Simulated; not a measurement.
Reactions of CdH$_{3}$NO, SMILES `[NH2][Cd][OH]`.

Program: an electronic-structure code. Geometries: PBE0-D4/def2-TZVP. ΔE: electronic, gas phase. CCSD(T)/CBS is the MP2 limit (def2-TZVPP, def2-QZVPP) plus CCSD(T) − MP2 in def2-TZVPP, frozen cores. This one scheme is used for every species. def2 core potentials past Kr. For Br, Cd, Ga, Ge outer-core shells are correlated without core-valence functions, which leaves a few kJ/mol of doubt a bond. Scalar relativity is left out up to krypton. Each species was taken in one conformer, which may not be the lowest.

Question: Order these by ΔE at CCSD(T)/CBS, lowest first. (Estimate.)
A. `[NH2][Cd][OH]` + `FB(F)Br` → `[NH2][Cd][Br]` + `OB(F)F`
B. `[NH2][Cd][OH]` + `C[CH2][Ga]([OH])[F]` → `[CH3][Cd][NH2]` + `O[CH2][Ga]([OH])[F]`
C. `[NH2][Cd][OH]` + `CS[SiH2][SiH2]S` → `[OH][Cd][SH]` + `CS[SiH2][SiH2]N`
D. `[NH2][Cd][OH]` + `Cl[SiH2][SiH](Cl)Cl` → `[NH2][Cd][Cl]` + `O[SiH2][SiH](Cl)Cl`
E. `[NH2][Cd][OH]` + HCl → `[OH][Cd][Cl]` + NH₃
F. `[NH2][Cd][OH]` + `C#CSC` → `C[S][Cd][NH2]` + `C#CO`
G. `[NH2][Cd][OH]` + `C[CH2][GeH]` → `C[CH2][Cd][NH2]` + `[OH][GeH]`
H. `[NH2][Cd][OH]` + `[SiH3]OBS` → `[OH][Cd][O][SiH3]` + `NBS`

Answer: A (-49.2 kcal/mol), E (-31.1 kcal/mol), D (-25.8 kcal/mol), C (-19.7 kcal/mol), G (-15.1 kcal/mol), H (-6.9 kcal/mol), F (+0.4 kcal/mol), B (+22.4 kcal/mol).

Largest T1 diagnostic: 0.016, for `[OH][Cd][O][SiH3]`.

Wall times of runs on species here (2 to 14 atoms): PBE0-D4/def2-TZVPP single point (25 runs), 0.2 to 10 s each on 2 to 4 threads, plus one NVIDIA H100 GPU for one of the runs; PBE0-D4/def2-TZVP vibrational analysis (22 runs), 1.5 s to 2.9 min each on 2 to 4 threads. They ran on various AMD EPYC, Arm Neoverse and Intel Xeon processors (where recorded). Some hosts and some GPUs were shared, so the times are rough. The program was a development build.
